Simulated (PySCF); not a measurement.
Ranking problems on computed properties.

All species are isolated and taken at one optimised geometry, non-relativistic unless stated. Electronic properties by PySCF.

Dipoles, sizes and rotational constants follow the conformer. The torsions of the flexible species, by atom-mapped SMILES:
- `[CH3:1][Se:2][CH2:3][CH2:4][C:5]([F:6])([F:7])[F:8]`: C1–Se2–C3–C4 -71°, Se2–C3–C4–C5 -178°, C3–C4–C5–F6 -60°
- `[CH:1]#[C:2][C:3]1=[CH:4][Si@H:5]([CH2:6][CH3:7])[CH:8]=[CH:9]1`: C4–Si5–C6–C7 67°
- `[CH3:1][O:2][c:3]1[cH:4][cH:5][c:6]([Br:7])[c:8]([C:9](=[O:10])[F:11])[cH:12]1`: C1–O2–C3–C4 180°, C6–C8–C9–O10 2°
- `[F:1][C:2]([F:3])([Cl:4])[CH2:5][Cl:6]`: F1–C2–C5–Cl6 177°
- `[F:1][CH:2]([F:3])[c:4]1[cH:5][cH:6][cH:7][cH:8][n:9]1`: F1–C2–C4–C5 46°
- `[CH3:1][Si:2]([CH3:3])([CH3:4])[PH2:5]`: H–P5–Si2–C1 47°, H–P5–Si2–C1 -46°
- `[cH:1]1[cH:2][cH:3][c:4]([C@@H:5]2[CH2:6][SiH2:7]2)[cH:8][cH:9]1`: C3–C4–C5–C6 23°
- `[CH:1]#[C:2][SiH2:3][O:4][CH3:5]`: C2–Si3–O4–C5 -58°
- `[SiH3:1][CH2:2][c:3]1[cH:4][cH:5][c:6]2[c:7]([cH:8]1)[CH2:9]2`: Si1–C2–C3–C4 89°

The conformers of `C#C[Si]1(C=C)CC=CC1` aren't listed.

Problem. Rank by smallest rotational constant, lowest first (PBE0-D3(BJ)/def2-SVP).
A. `C#CC1=C[Si@H](CC)C=C1`
B. `COc1ccc(Br)c(C(=O)F)c1`
C. `C(C(F)(Cl)F)Cl`
D. `C[Si](C)(C)P`
E. `C[Se]CCC(F)(F)F`
F. `[H]B([H])([H])<-S(C)C`
G. `FC(F)c1ccccn1`
H. `c1ccc([C@@H]2C[SiH2]2)cc1`

Solution. B (0.316 GHz), E (0.505 GHz), A (0.654 GHz), H (0.750 GHz), G (1.003 GHz), C (1.403 GHz), D (1.965 GHz), F (3.660 GHz).

Problem. By how much do the two ends of that ranking differ?

Solution. By 3.344 GHz, between `[H]B([H])([H])<-S(C)C` and `COc1ccc(Br)c(C(=O)F)c1`.

Problem. Rank by vertical ionisation energy, highest first (ΔSCF wB97X-D/def2-SVPD at PBE0-D3(BJ)/def2-SVP geometries).
A. `C#C[SiH2]OC`
B. `[SiH3]Cc1ccc2c(c1)C2`
C. `C#C[Si]1(C=C)CC=CC1`
D. `C#CC1=C[Si@H](CC)C=C1`
E. `c1ccc([C@@H]2C[SiH2]2)cc1`

Solution. A (10.44 eV), C (9.00 eV), D (8.41 eV), B (8.30 eV), E (7.93 eV).

Problem. Give the two extremes of that set in kJ/mol.

Solution. `c1ccc([C@@H]2C[SiH2]2)cc1`: 765 kJ/mol; `C#C[SiH2]OC`: 1007 kJ/mol.

Problem. Rank by lowest triplet excitation (Tamm–Dancoff), lowest first (TDA wB97X-D/def2-SVPD at PBE0-D3(BJ)/def2-SVP geometries).
A. `C#C[SiH2]OC`
B. `C#C[Si]1(C=C)CC=CC1`
C. `C#CC1=C[Si@H](CC)C=C1`
D. `c1ccc([C@@H]2C[SiH2]2)cc1`
E. `[H]B([H])([H])<-S(C)C`

Solution. C (2.53 eV), D (3.94 eV), B (4.32 eV), A (4.97 eV), E (6.49 eV).

Problem. By how much do the two ends of that ranking differ?

Solution. By 3.96 eV, between `[H]B([H])([H])<-S(C)C` and `C#CC1=C[Si@H](CC)C=C1`.

Problem. Rank by lowest singlet excitation, highest first (TDDFT wB97X-D/def2-SVPD at PBE0-D3(BJ)/def2-SVP geometries).
A. `C#CC1=C[Si@H](CC)C=C1`
B. `C#C[SiH2]OC`
C. `[H]B([H])([H])<-S(C)C`
D. `c1ccc([C@@H]2C[SiH2]2)cc1`
E. `C#C[Si]1(C=C)CC=CC1`

Solution. C (7.08 eV), E (6.06 eV), B (5.88 eV), D (5.10 eV), A (4.21 eV).

Problem. Rank by static isotropic polarisability, highest first (wB97X-D/def2-SVPD at PBE0-D3(BJ)/def2-SVP geometries).
A. `CO[SiH2]C#C`
B. `C#C[Si]1(C=C)CC=CC1`
C. `[H]B([H])([H])<-S(C)C`
D. `c1ccc([C@@H]2C[SiH2]2)cc1`

Solution. D (121.5 au), B (114.5 au), C (66.4 au), A (64.1 au).

Problem. Rank by HOMO–LUMO gap, highest first (wB97X-D/def2-SVPD at PBE0-D3(BJ)/def2-SVP geometries).
A. `C#C[SiH2]OC`
B. `c12ccc(C[SiH3])cc2C1`
C. `C1=CC=C([C@@H]2C[SiH2]2)C=C1`
D. `C#C[Si]1(C=C)CC=CC1`
E. `[Si@@H]1(C=C(C#C)C=C1)CC`
F. `[H]B([H])([H])<-S(C)C`

Solution. F (11.56 eV), A (11.37 eV), D (10.18 eV), B (9.47 eV), C (9.20 eV), E (8.25 eV).

Problem. By how much do the two ends of that ranking differ?

Solution. By 3.31 eV, between `[H]B([H])([H])<-S(C)C` and `C#CC1=C[Si@H](CC)C=C1`.

Wall-clock times: PBE0-D3(BJ)/def2-SVP geometry optimisation (8 runs, 8 to 19 atoms), 20 s to 7.9 min each; TDDFT wB97X-D/def2-SVPD (6 runs, 11 to 19 atoms), 47 s to 7.6 min each. They ran on one thread of various AMD EPYC and Arm Neoverse processors (where recorded). The times give a sense of scale, and aren't a controlled comparison. Some hosts were shared, so the times are rough.
